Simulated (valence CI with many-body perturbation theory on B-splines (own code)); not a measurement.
# Mt XLV: calculated level list

Calculated by relativistic CI+MBPT: five valence electrons over a frozen Dirac-Fock core [Kr] 4d10 4f14, a basis of 9 s, 9 p, 8 d, 6 f, 3 g, 1 h functions for each j, with the one-electron correlation potential Σ1, the two-electron term Σ2, the three-electron term Σ3, Breit, model QED; selected CI, second order for the rest (own B-spline code, finite nucleus).

No measured spectrum was set against this ion. As an estimate, large intervals hold to a few tenths of a per cent, small ones and those within an open d or f shell to about a per cent. The list stops below the first excitations out of the core. The start configuration was taken from a lighter ion of the sequence.

Levels 1 to 9 of 9, with energies above the lowest level, (5s^2 5p1/2^2 5p3/2) J=3/2. "Leading %" is the weight of the configuration and term that name the level; weights of strongly mixed levels are sums over their largest components and can fall short. In the jj column 3d3/2^4 stands for four electrons in 3d with j = 3/2.

```tsv
No.	Configuration	Term	J	E (cm⁻¹)	Leading %	Second component	g	Leading jj
1	5s2 5p3	2P°	3/2	0	49	27 % 5s2 5p3 2D°	1.340	5s^2 5p1/2^2 5p3/2 (100 %)
2	5s2 5p2 5d	2D	3/2	1288200	42	33 % 5s2 5p2 5d 4F	0.789	5s^2 5p1/2^2 5d3/2 (100 %)
3	5s2 5p2 5d	2D	5/2	1641300	35	19 % 5s2 5p2 5d 4D	1.200	5s^2 5p1/2^2 5d5/2 (99 %)
4	5s2 5p3	4S°	3/2	1750000	55	44 % 5s2 5p3 2D°	1.463	5s^2 5p1/2 5p3/2^2 (100 %)
5	5s2 5p3	2D°	5/2	1784000	100		1.195	5s^2 5p1/2 5p3/2^2 (100 %)
6	5s2 5p3	2P°	1/2	1831200	99		0.659	5s^2 5p1/2 5p3/2^2 (99 %)
7	5s 5p4	4P	5/2	2603800	68	30 % 5s 5p4 2D	1.468	5s 5p1/2^2 5p3/2^2 (97 %)
8	5s 5p4	2S	1/2	2705400	63	24 % 5s 5p4 4P	2.034	5s 5p1/2^2 5p3/2^2 (96 %)
9	5s 5p4	2P	3/2	2712500	48	33 % 5s 5p4 2D	1.187	5s 5p1/2^2 5p3/2^2 (94 %)
```

The ionisation energy to 5s2 5p2 3P_0 of the next ion comes out as 1776.5 eV. All 9 levels together are meant to be complete up to 2784000 cm⁻¹.

The run behind this took 2 min of wall time on one thread of Arm Neoverse V2. The host was shared with other jobs.
